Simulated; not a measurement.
`B[SiH](F)OC` + `NCS` → `BNCS` + `CO[SiH2]F`  (cleavage of the B–Si bond)

Isolated molecules relaxed with PBE0-D4/def2-TZVP; ΔE leaves out vibrations. CCSD(T)/CBS adds triple-zeta CCSD(T) − MP2 to the extrapolated MP2 energy (def2 sets, frozen cores). Functionals use def2-TZVPP. B3LYP here is the variant with VWN-RPA as its local correlation; programs differ in this. HSE06 is defined as in plane-wave codes. Each species was taken in one conformer, which may not be the lowest.

```json
{"level": "PBE-D4", "ΔE (kJ/mol)": "-188.9", "difference from CCSD(T)/CBS": "-0.1"}
{"level": "BLYP-D4", "ΔE (kJ/mol)": "-193.9", "difference from CCSD(T)/CBS": "-5.1"}
{"level": "r2SCAN-D4", "ΔE (kJ/mol)": "-193.2", "difference from CCSD(T)/CBS": "-4.4"}
{"level": "B97M-V", "ΔE (kJ/mol)": "-186.1", "difference from CCSD(T)/CBS": "2.7"}
{"level": "PBE0-D4", "ΔE (kJ/mol)": "-187.5", "difference from CCSD(T)/CBS": "1.3"}
{"level": "B3LYP-D4", "ΔE (kJ/mol)": "-193.5", "difference from CCSD(T)/CBS": "-4.7"}
{"level": "r2SCANh-D4", "ΔE (kJ/mol)": "-192.9", "difference from CCSD(T)/CBS": "-4.1"}
{"level": "r2SCAN0-D4", "ΔE (kJ/mol)": "-192.4", "difference from CCSD(T)/CBS": "-3.6"}
{"level": "HSE06-D4", "ΔE (kJ/mol)": "-187.8", "difference from CCSD(T)/CBS": "1.0"}
{"level": "BHLYP-D4", "ΔE (kJ/mol)": "-192.1", "difference from CCSD(T)/CBS": "-3.3"}
{"level": "CAM-B3LYP-D4", "ΔE (kJ/mol)": "-196.3", "difference from CCSD(T)/CBS": "-7.5"}
{"level": "ωB97X-V", "ΔE (kJ/mol)": "-185.7", "difference from CCSD(T)/CBS": "3.1"}
{"level": "ωB97M-V", "ΔE (kJ/mol)": "-193.5", "difference from CCSD(T)/CBS": "-4.7"}
{"level": "B2PLYP", "ΔE (kJ/mol)": "-195.3", "difference from CCSD(T)/CBS": "-6.5"}
{"level": "PBE-QIDH", "ΔE (kJ/mol)": "-191.3", "difference from CCSD(T)/CBS": "-2.5"}
{"level": "PBE", "ΔE (kJ/mol)": "-188.6", "difference from CCSD(T)/CBS": "0.2"}
{"level": "revPBE", "ΔE (kJ/mol)": "-182.6", "difference from CCSD(T)/CBS": "6.2"}
{"level": "BLYP", "ΔE (kJ/mol)": "-193.1", "difference from CCSD(T)/CBS": "-4.3"}
{"level": "r2SCAN", "ΔE (kJ/mol)": "-193.1", "difference from CCSD(T)/CBS": "-4.3"}
{"level": "PBE0", "ΔE (kJ/mol)": "-187.4", "difference from CCSD(T)/CBS": "1.4"}
{"level": "B3LYP", "ΔE (kJ/mol)": "-193.1", "difference from CCSD(T)/CBS": "-4.3"}
{"level": "r2SCANh", "ΔE (kJ/mol)": "-192.8", "difference from CCSD(T)/CBS": "-4.0"}
{"level": "HSE06", "ΔE (kJ/mol)": "-187.7", "difference from CCSD(T)/CBS": "1.1"}
{"level": "BHLYP", "ΔE (kJ/mol)": "-192.5", "difference from CCSD(T)/CBS": "-3.7"}
{"level": "CAM-B3LYP", "ΔE (kJ/mol)": "-196.2", "difference from CCSD(T)/CBS": "-7.4"}
{"level": "LC-ωPBE", "ΔE (kJ/mol)": "-186.0", "difference from CCSD(T)/CBS": "2.8"}
{"level": "RPA@PBE/def2-TZVPP", "ΔE (kJ/mol)": "-189.1", "difference from CCSD(T)/CBS": "-0.3"}
{"level": "HF/def2-SVP", "ΔE (kJ/mol)": "-191.6", "difference from CCSD(T)/CBS": "-2.8"}
{"level": "MP2/def2-SVP", "ΔE (kJ/mol)": "-215.5", "difference from CCSD(T)/CBS": "-26.7"}
{"level": "CCSD/def2-SVP", "ΔE (kJ/mol)": "-205.9", "difference from CCSD(T)/CBS": "-17.1"}
{"level": "HF/def2-TZVPP", "ΔE (kJ/mol)": "-183.9", "difference from CCSD(T)/CBS": "4.9"}
{"level": "MP2/def2-TZVPP", "ΔE (kJ/mol)": "-198.9", "difference from CCSD(T)/CBS": "-10.1"}
{"level": "SCS-MP2/def2-TZVPP", "ΔE (kJ/mol)": "-195.1", "difference from CCSD(T)/CBS": "-6.3"}
{"level": "CCSD/def2-TZVPP", "ΔE (kJ/mol)": "-188.6", "difference from CCSD(T)/CBS": "0.2"}
{"level": "CCSD(T)/def2-TZVPP", "ΔE (kJ/mol)": "-191.3", "difference from CCSD(T)/CBS": "-2.5"}
{"level": "MP2/def2-QZVPP", "ΔE (kJ/mol)": "-197.5", "difference from CCSD(T)/CBS": "-8.7"}
{"level": "SCS-MP2/def2-QZVPP", "ΔE (kJ/mol)": "-193.8", "difference from CCSD(T)/CBS": "-5.0"}
{"level": "HF/CBS(def2)", "ΔE (kJ/mol)": "-184.2", "difference from CCSD(T)/CBS": "4.6"}
{"level": "MP2/CBS(def2)", "ΔE (kJ/mol)": "-196.4", "difference from CCSD(T)/CBS": "-7.6"}
{"level": "CCSD/CBS(def2)", "ΔE (kJ/mol)": "-186.1", "difference from CCSD(T)/CBS": "2.7"}
{"level": "CCSD(T)/CBS", "ΔE (kJ/mol)": "-188.8", "difference from CCSD(T)/CBS": "0"}
```

Largest T1 diagnostic among the species: 0.013.

At CCSD(T), def2-SVP lies −20.6 kJ/mol from the extrapolated value and def2-TZVPP −2.5 kJ/mol. Leaving LDA and LC-ωPBE aside and taking each functional with its dispersion term where it has one, the values, not all of them listed here, spread over 10.9 kJ/mol, from CAM-B3LYP-D4 to revPBE-D4. LDA lies −16.6 kJ/mol from PBE without D4.

CCSD(T)/CBS has its own doubt, a few kJ/mol and more with outer-core shells, so smaller differences from it don't rank the levels.

Wall-clock times of runs on species here (8 to 11 atoms): LC-wPBE/def2-TZVPP single point (3 runs), 1.6 to 3.1 s each; PBE0-D4/def2-TZVPP single point (4 runs), 1.8 to 4.1 s each; CCSD(T)/def2-SVP single point (4 runs), 1.1 to 4.5 s each; r2SCANh-D4/def2-TZVPP single point (4 runs), 3.3 to 6 s each; wB97M-V/def2-TZVPP single point (4 runs), 7 to 15 s each; PBE0-D4/def2-TZVP vibrational analysis (4 runs), 53 s to 2.9 min each. They ran on 2 to 4 threads of Arm Neoverse V2 or Intel Xeon Platinum 8375C (where recorded). Some hosts were shared with other jobs. The program was a development build.
